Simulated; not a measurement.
Consider the ligand exchange at a Ge–C bond: `C/[C]([GeH3])=C\F` + `NC1=C[SiH2]1` → `[GeH3][NH]C1=C[SiH2]1` + `C/C=C\F`.

Calculated with an electronic-structure code (gas phase, PBE0-D4/def2-TZVP geometries, no zero-point term in ΔE). CBS: MP2 limit from def2 TZ/QZ plus the TZ coupled-cluster correction, frozen cores. Double bonds are as drawn, so ΔE can hold a change between cis and trans. DFT in def2-TZVPP. For Ge outer-core shells are correlated without core-valence functions, which leaves a few kJ/mol of doubt a bond. Scalar relativity is left out up to krypton. One conformer a species, not always the lowest.

| species | PBE energy (Eh) |
| --- | --- |
| `C/[C]([GeH3])=C\F` | -2294.85463 |
| `NC1=C[SiH2]1` | -423.14070 |
| `[GeH3][NH]C1=C[SiH2]1` | -2501.02419 |
| `C/C=C\F` | -216.97602 |

(1) Work out ΔE.

Largest T1 diagnostic among the species: 0.013.

Answers

(1) ΔE = (-2501.02419) + (-216.97602) − (-2294.85463) − (-423.14070) = -0.00488 Eh = -12.8 kJ/mol. CCSD(T)/CBS gives -18.4 kJ/mol.

In def2-TZVPP, CCSD(T) changes the Hartree–Fock value by +9.7 kJ/mol (the triples alone add +1.2 kJ/mol) and MP2 changes it by +10.7 kJ/mol.

Wall-clock times of runs on species here (9 to 12 atoms): PBE0-D4/def2-TZVPP single point (4 runs), 2.6 to 6 s each; PBE0-D4/def2-TZVP vibrational analysis (2 runs), 2 to 4 min each. They ran on 2 to 4 threads of Arm Neoverse V1 or Intel Xeon Platinum 8488C (where recorded). Some hosts were shared, and the program was a development build.
